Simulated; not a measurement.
A made-up structure of CH4B2O, singlet:

```csv
atom,x (Å),y (Å),z (Å)
B1,-0.3577,1.5053,0.0778
C2,0.5751,0.6607,-0.5231
O3,0.7090,-0.7086,-0.4467
B4,-0.1486,-1.4294,0.2979
H5,-1.0811,2.3149,0.5239
H6,0.5431,-2.3334,0.4614
H7,0.0051,-2.6121,0.3355
H8,-1.0313,-0.8553,0.8930
```

It is relaxed with PBE-D4/def2-SVP and then PBE0-D4/def2-TZVP. Atoms count as bonded within 1.22 times the sum of their covalent radii (H–H: 0.88 Å). The end point is not checked to be a true minimum.

(1) Does its bonding change? (A judgement: the text doesn't fix the answer.)

## Answers

(1) By the calculation: Yes. Formed: none; broken: H6–H7.

Where it ends: The first stage lowers the energy by 3.70 eV in 15 steps. It ends as CH₄B₂O ([BH][C][O][BH3]):
B1  (-0.343, 1.864, -0.029)
C2  (0.109, 0.563, -0.120)
O3  (0.534, -0.552, -0.226)
B4  (-0.044, -1.872, 0.418)
H5  (-0.737, 2.960, 0.058)
H6  (0.921, -2.287, 1.028)
H7  (-0.210, -2.568, -0.564)
H8  (-1.016, -1.567, 1.055)
(Å)

Labels in which every atom is bracketed show which atoms are joined, not bond orders.

For scale, one of the runs: PBE0-D4/def2-TZVP relaxation, 148 basis functions, launched by `dft run in.yaml --threads 2 --pin off --events-out ev --progress --plain --max-ram 4352MiB`. Hardware: 2 CPU threads of an Intel Xeon Platinum 8375C, shared host. Wall time about 23 s.
